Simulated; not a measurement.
Reaction: CH6Ge (methylgermane, SMILES [CH3][GeH3]) → CH5Ge (SMILES [CH3][GeH2], doublet) + H (doublet) (the Ge-H bond breaks)
Each species at its own B3LYP-D3(BJ)/def2-TZVP minimum.

Total energies in hartree. UHF or UKS for unpaired electrons; spin-orbit terms are left out. Correlated methods leave the cores frozen (noble-gas shells, and filled d and f shells in the p block). No relativity. Where a partner has so few electrons that a lower coupled-cluster level is exact, that level stands in.

| species | HF/cc-pVTZ | CCSD(T)/cc-pVTZ | HF/cc-pVQZ | CCSD(T)/cc-pVQZ | CCSDT(Q)/cc-pVTZ |
|---|---|---|---|---|---|
| 1: CH6Ge (methylgermane, SMILES [CH3][GeH3]) | -2116.77560 | -2117.13856 | -2116.78215 | -2117.16193 | -2117.13982 |
| 2: CH5Ge (SMILES [CH3][GeH2], doublet) | -2116.16475 | -2116.49772 | -2116.17098 | -2116.51965 | -2116.49902 |
| 3: H (doublet) | -0.49981 | -0.49981 | -0.49995 | -0.49995 | -0.49981 |

Work out the bond dissociation energy (electronic) in kJ/mol: take Hartree-Fock from cc-pVQZ, extrapolate the CCSD(T) correlation energy as X^-3 (X = 3, 4), and add CCSDT(Q) - CCSD(T) in cc-pVTZ. 1 hartree = 2625.5 kJ/mol.


Species 1: correlation (64·(-0.37978) - 27·(-0.36296))/37 = -0.39205; step -0.00126; E1 = -2116.78215 + (-0.39205) + (-0.00126) = -2117.17546
Species 2: correlation (64·(-0.34867) - 27·(-0.33297))/37 = -0.36013; step -0.00130; E2 = -2116.17098 + (-0.36013) + (-0.00130) = -2116.53241
Species 3: correlation (64·(0.00000) - 27·(0.00000))/37 = 0.00000; step +0.00000; E3 = -0.49995 + (0.00000) + (+0.00000) = -0.49995
-1·E1 +1·E2 +1·E3 = 0.14310 hartree = 375.7 kJ/mol.
